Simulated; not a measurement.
## Nudged elastic band run: BClH4O2

input.yaml

```yaml
crystal:
  periodic: [false, false, false]
  atoms:
    - { symbol: B, position_ang: [0.017354, -0.002185, 0.114171] }
    - { symbol: Cl, position_ang: [0.056225, -0.779776, 1.785586] }
    - { symbol: H, position_ang: [1.068762, 0.081705, -0.441415] }
    - { symbol: O, position_ang: [-1.112354, -0.244027, -0.649809] }
    - { symbol: H, position_ang: [-1.804803, -0.671757, -0.130245] }
    - { symbol: O, position_ang: [-0.210492, 1.748287, 0.586558] }
    - { symbol: H, position_ang: [-1.019194, 1.960307, 0.091476] }
    - { symbol: H, position_ang: [-0.441899, 1.776447, 1.530078] }
basis:
  gaussian: { orbitals: "6-31G*" }
hamiltonian:
  xc: pbe0
  dispersion: d4
neb:
  order_check: false
  images: 7
  f_tol: 0.05
  max_iterations: 60
  final_atoms:
    - { symbol: B, position_ang: [-0.55625581, 0.06137017, -0.30332696] }
    - { symbol: Cl, position_ang: [1.13304653, 1.22665178, 3.27368831] }
    - { symbol: H, position_ang: [0.27738239, -0.79319011, -0.2235297] }
    - { symbol: O, position_ang: [-1.49075926, 0.12290991, -1.28760079] }
    - { symbol: H, position_ang: [-1.40702204, -0.60095824, -1.9182571] }
    - { symbol: O, position_ang: [-0.5657853, 1.03384961, 0.65759602] }
    - { symbol: H, position_ang: [-1.27541278, 1.67743708, 0.51385678] }
    - { symbol: H, position_ang: [0.43840527, 1.14093081, 2.17397344] }
  initial_path:
    images:
      - { positions_ang: [[0.017354, -0.002185, 0.114171], [0.056225, -0.779776, 1.785586], [1.068762, 0.081705, -0.441415], [-1.112354, -0.244027, -0.649809], [-1.804803, -0.671757, -0.130245], [-0.210492, 1.748287, 0.586558], [-1.019194, 1.960307, 0.091476], [-0.441899, 1.776447, 1.530078]] }
      - { positions_ang: [[0.01270355, -0.00338229, 0.08763261], [0.03745362, -0.58137155, 1.89365181], [1.06005261, 0.05597266, -0.47572203], [-1.13842718, -0.18386264, -0.66404603], [-1.78738759, -0.71475824, -0.22129812], [-0.20932237, 1.71330805, 0.57252149], [-1.04941054, 1.95010677, 0.1451117], [-0.37206312, 1.63298825, 1.54854857]] }
      - { positions_ang: [[0.00805311, -0.00457959, 0.06109422], [0.01868225, -0.38296709, 2.00171761], [1.05134323, 0.03024033, -0.51002906], [-1.16450035, -0.12369828, -0.67828306], [-1.76997218, -0.75775949, -0.31235124], [-0.20815274, 1.67832909, 0.55848499], [-1.07962707, 1.93990653, 0.19874739], [-0.30222724, 1.4895295, 1.56701914]] }
      - { positions_ang: [[0.00340266, -0.00577688, 0.03455583], [-8.913e-05, -0.18456264, 2.10978342], [1.04263384, 0.00450799, -0.54433609], [-1.19057353, -0.06353393, -0.69252008], [-1.75255676, -0.80076073, -0.40340435], [-0.20698311, 1.64335014, 0.54444848], [-1.10984361, 1.9297063, 0.25238309], [-0.23239137, 1.34607075, 1.58548971]] }
      - { positions_ang: [[-0.00124778, -0.00697417, 0.00801744], [-0.01886051, 0.01384181, 2.21784922], [1.03392446, -0.02122435, -0.57864312], [-1.21664671, -0.00336957, -0.70675711], [-1.73514135, -0.84376198, -0.49445747], [-0.20581348, 1.60837119, 0.53041197], [-1.14006014, 1.91950606, 0.30601878], [-0.16255549, 1.202612, 1.60396028]] }
      - { positions_ang: [[-0.13999979, 0.01011191, -0.06981866], [0.26911625, 0.3170443, 2.48180899], [0.84478894, -0.21421579, -0.48986477], [-1.28517485, 0.0282003, -0.85196803], [-1.65311152, -0.78306104, -0.85040738], [-0.29580643, 1.46474079, 0.56220799], [-1.1738983, 1.85898882, 0.35797828], [-0.0123153, 1.18719171, 1.74646357]] }
      - { positions_ang: [[-0.2787518, 0.027198, -0.14765476], [0.55709301, 0.62024679, 2.74576877], [0.65565342, -0.40720723, -0.40108641], [-1.35370298, 0.05977017, -0.99717895], [-1.5710817, -0.72236011, -1.20635729], [-0.38579939, 1.3211104, 0.594004], [-1.20773646, 1.79847157, 0.40993778], [0.13792489, 1.17177141, 1.88896686]] }
      - { positions_ang: [[-0.4175038, 0.04428408, -0.22549086], [0.84506977, 0.92344929, 3.00972854], [0.46651791, -0.60019867, -0.31230806], [-1.42223112, 0.09134004, -1.14238987], [-1.48905187, -0.66165917, -1.5623072], [-0.47579234, 1.17748, 0.62580001], [-1.24157462, 1.73795432, 0.46189728], [0.28816508, 1.15635111, 2.03147015]] }
      - { positions_ang: [[-0.55625581, 0.06137017, -0.30332696], [1.13304653, 1.22665178, 3.27368831], [0.27738239, -0.79319011, -0.2235297], [-1.49075926, 0.12290991, -1.28760079], [-1.40702204, -0.60095824, -1.9182571], [-0.5657853, 1.03384961, 0.65759602], [-1.27541278, 1.67743708, 0.51385678], [0.43840527, 1.14093081, 2.17397344]] }
```

Command:

```bash
$ dft run input.yaml --threads 1 --pin off --max-ram 2048MiB --backend cpu --events-out ev --progress --plain --runs-dir out
```

Output, in part (warnings, iteration lines, the closing report on the highest movable image, with atoms numbered from 0):

```
NEB end point (image 0): max|allowed force component| = 1.496e-2 eV/Å (the criterion of neb.relax_end_points is 1.000e-2)
NEB end point (image 8): max|allowed force component| = 3.042e-2 eV/Å (the criterion of neb.relax_end_points is 1.000e-2)
NEB iter   1: max|band force component| = 1.010e1 eV/Å  barrier→ = 3.5572 eV  barrier← = 3.9898 eV  Δτ_max = 0.1979 Å  (220 SCF iters)
NEB iter   2: max|band force component| = 3.947e0 eV/Å  barrier→ = 1.3932 eV  barrier← = 1.8258 eV  Δτ_max = 0.1987 Å  (196 SCF iters)
NEB iter   3: max|band force component| = 1.964e0 eV/Å  barrier→ = 0.8277 eV  barrier← = 1.2603 eV  Δτ_max = 0.1965 Å  (207 SCF iters)
NEB iter   4: max|band force component| = 2.074e0 eV/Å  barrier→ = 0.6087 eV  barrier← = 1.0413 eV  Δτ_max = 0.1002 Å  (205 SCF iters)
NEB iter   5: max|band force component| = 1.048e0 eV/Å  barrier→ = 0.3943 eV  barrier← = 0.8269 eV  Δτ_max = 0.0983 Å  (198 SCF iters)
NEB iter   6: max|band force component| = 9.559e-1 eV/Å  barrier→ = 0.4176 eV  barrier← = 0.8503 eV  Δτ_max = 0.0863 Å  (196 SCF iters)
NEB iter   7: max|band force component| = 7.796e-1 eV/Å  barrier→ = 0.4161 eV  barrier← = 0.8487 eV  Δτ_max = 0.1001 Å  (197 SCF iters)
NEB iter   8: max|band force component| = 6.776e-1 eV/Å  barrier→ = 0.3593 eV  barrier← = 0.7919 eV  Δτ_max = 0.0999 Å  (196 SCF iters)
NEB iter   9: max|band force component| = 5.926e-1 eV/Å  barrier→ = 0.2759 eV  barrier← = 0.7085 eV  Δτ_max = 0.0993 Å  (196 SCF iters)
NEB iter  10: max|band force component| = 1.015e0 eV/Å  barrier→ = 0.1884 eV  barrier← = 0.6210 eV  CI = image 4  Δτ_max = 0.1001 Å  (197 SCF iters)
NEB iter  11: max|band force component| = 9.529e-1 eV/Å  barrier→ = 0.1572 eV  barrier← = 0.5898 eV  CI = image 4  Δτ_max = 0.1999 Å  (197 SCF iters)
NEB iter  12: max|band force component| = 1.613e0 eV/Å  barrier→ = 0.4308 eV  barrier← = 0.8634 eV  CI = image 4  Δτ_max = 0.0992 Å  (202 SCF iters)
NEB iter  13: max|band force component| = 1.006e0 eV/Å  barrier→ = 0.4959 eV  barrier← = 0.9285 eV  CI = image 4  Δτ_max = 0.0998 Å  (198 SCF iters)
NEB iter  14: max|band force component| = 8.348e-1 eV/Å  barrier→ = 0.5451 eV  barrier← = 0.9777 eV  CI = image 4  Δτ_max = 0.1982 Å  (195 SCF iters)
NEB iter  15: max|band force component| = 4.347e-1 eV/Å  barrier→ = 0.5559 eV  barrier← = 0.9885 eV  CI = image 4  Δτ_max = 0.0658 Å  (197 SCF iters)
NEB iter  16: max|band force component| = 1.533e-1 eV/Å  barrier→ = 0.5467 eV  barrier← = 0.9793 eV  CI = image 4  Δτ_max = 0.1378 Å  (193 SCF iters)
NEB iter  17: max|band force component| = 1.659e-1 eV/Å  barrier→ = 0.5457 eV  barrier← = 0.9783 eV  CI = image 4  Δτ_max = 0.0701 Å  (170 SCF iters)
NEB iter  18: max|band force component| = 1.011e-1 eV/Å  barrier→ = 0.5447 eV  barrier← = 0.9773 eV  CI = image 4  Δτ_max = 0.0709 Å  (178 SCF iters)
NEB iter  19: max|band force component| = 8.091e-2 eV/Å  barrier→ = 0.5447 eV  barrier← = 0.9773 eV  CI = image 4  Δτ_max = 0.0705 Å  (170 SCF iters)
NEB iter  20: max|band force component| = 7.113e-2 eV/Å  barrier→ = 0.5447 eV  barrier← = 0.9773 eV  CI = image 4  Δτ_max = 0.0709 Å  (164 SCF iters)
NEB iter  21: max|band force component| = 1.109e-1 eV/Å  barrier→ = 0.5447 eV  barrier← = 0.9773 eV  CI = image 4  Δτ_max = 0.0354 Å  (158 SCF iters)
NEB iter  22: max|band force component| = 6.144e-2 eV/Å  barrier→ = 0.5447 eV  barrier← = 0.9773 eV  CI = image 4  Δτ_max = 0.0354 Å  (159 SCF iters)
NEB iter  23: max|band force component| = 2.844e-2 eV/Å  barrier→ = 0.5447 eV  barrier← = 0.9773 eV  CI = image 4  Δτ_max = 0.0000 Å  (325 SCF iters)
Total energy: -17349.84716875 eV, -637.5951233029 hartree
Atom 0 at    -0.193983     0.259530    -0.037325 Å, force    -0.000301     0.000327     0.000372 eV/Å
Atom 1 at     0.058443    -0.137897     2.324817 Å, force     0.000083    -0.000214     0.000195 eV/Å
Atom 2 at     0.853845    -0.184815    -0.374061 Å, force    -0.000175     0.000126    -0.000047 eV/Å
Atom 3 at    -1.419789    -0.098899    -0.477277 Å, force     0.000675    -0.000062    -0.000181 eV/Å
Atom 4 at    -1.432291    -0.980961    -0.866234 Å, force    -0.000378    -0.000084    -0.000072 eV/Å
Atom 5 at    -0.190490     1.683239     0.432786 Å, force     0.000244    -0.000161    -0.000435 eV/Å
Atom 6 at    -1.106460     2.016069     0.398078 Å, force    -0.000124    -0.000097     0.000039 eV/Å
Atom 7 at    -0.015677     1.312736     1.485617 Å, force    -0.000025     0.000166     0.000128 eV/Å
Dipole moment:    -0.373033     0.305820    -0.761944 e Å
```

It converged. A vibrational analysis at the climbing image gives one clearly imaginary mode, 672i cm⁻¹: a first-order saddle point. The orbitals stay closed-shell, which can raise the energy where a bond breaks towards radicals; this wasn't checked here.

Final band (atoms are numbered from 1 in the order of the input):

```csv
image,path coordinate (Å),energy (eV),B1–Cl2 (Å),O6–H8 (Å),Cl2–H8 (Å)
0,0.00,0.00,1.84,0.97,2.62
1,0.56,0.02,1.86,0.97,2.61
2,1.12,0.07,1.88,0.97,2.54
3,1.68,0.14,1.97,0.99,2.12
4,2.24,0.54,2.41,1.13,1.68
5,3.11,-0.30,3.15,1.83,1.31
6,3.97,-0.39,3.65,1.86,1.30
7,4.84,-0.43,3.96,1.82,1.30
8,5.71,-0.43,4.12,1.82,1.30
```

The run took 7.4 min on 1 thread of Arm Neoverse V1, with other jobs on the host, peak memory 0.14 GiB.
